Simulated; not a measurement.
Fr47+, 40 electrons, occupied as [Kr] 4d4 (the NIST ground configuration).

All-electron calculation, scalar-relativistic Kohn-Sham, LB94 model potential, spin-polarised, spherical densities, finite nucleus; open shells are filled with parallel spins first (spin-orbit coupling, left out, can overturn this in heavy ions); Fermi nuclear charge, rms radius 5.6951 fm. Program: a radial shooting solver on a logarithmic mesh with Libxc functionals.

Energy parts (eV):
part                   energy
kinetic             718629.97
electron-nucleus  -1456669.76
Hartree             128750.47
(The LB94 potential has no energy functional, so no total or exchange-correlation energy is given.)

Orbitals (lengths in bohr, moments of r in powers of bohr; <r^-3> diverges for s and p1/2; r(90%) holds 90 % of the orbital's charge):
| orbital | occ. | eigenvalue (eV) | r(90%) | <r^-3> | <r^4> |
|---|---|---|---|---|---|
| 1s down | 1 | -103963.0 | 0.0272 | - | 2.610e-07 |
| 1s up | 1 | -103962.8 | 0.0272 | - | 2.610e-07 |
| 2s up | 1 | -20951.76 | 0.0967 | - | 0.00003656 |
| 2s down | 1 | -20950.06 | 0.0967 | - | 0.00003653 |
| 2p up | 3 | -18086.11 | 0.0932 | 37840 | 0.00003159 |
| 2p down | 3 | -18084.91 | 0.0932 | 37850 | 0.00003156 |
| 3s up | 1 | -6874.987 | 0.232 | - | 0.001239 |
| 3s down | 1 | -6873.878 | 0.232 | - | 0.001241 |
| 3p up | 3 | -6062.677 | 0.240 | 9210 | 0.001397 |
| 3p down | 3 | -6061.629 | 0.240 | 9188 | 0.001398 |
| 3d up | 5 | -5312.873 | 0.225 | 1076 | 0.001046 |
| 3d down | 5 | -5309.781 | 0.225 | 1074 | 0.001049 |
| 4s up | 1 | -3133.803 | 0.457 | - | 0.01903 |
| 4s down | 1 | -3126.084 | 0.456 | - | 0.01897 |
| 4p up | 3 | -2838.632 | 0.480 | 2971 | 0.02305 |
| 4p down | 3 | -2830.331 | 0.480 | 2987 | 0.02301 |
| 4d up | 4 | -2543.560 | 0.487 | 340.7 | 0.02386 |
| 4d down | 0 | -2535.942 | 0.487 | 343.5 | 0.02379 |

The highest occupied level is 4d up at -2543.6 eV. For comparison, the ionisation energy in NIST's Atomic Spectra Database is 2564 eV (theoretical). In exact Kohn-Sham theory the highest level is minus the ionisation energy, but local and semilocal functionals leave it too shallow, through self-interaction and a potential that decays too fast; potentials with the right tail come closer.

Run time: the run behind this took 0.24 s of wall time on one thread (processor not recorded).
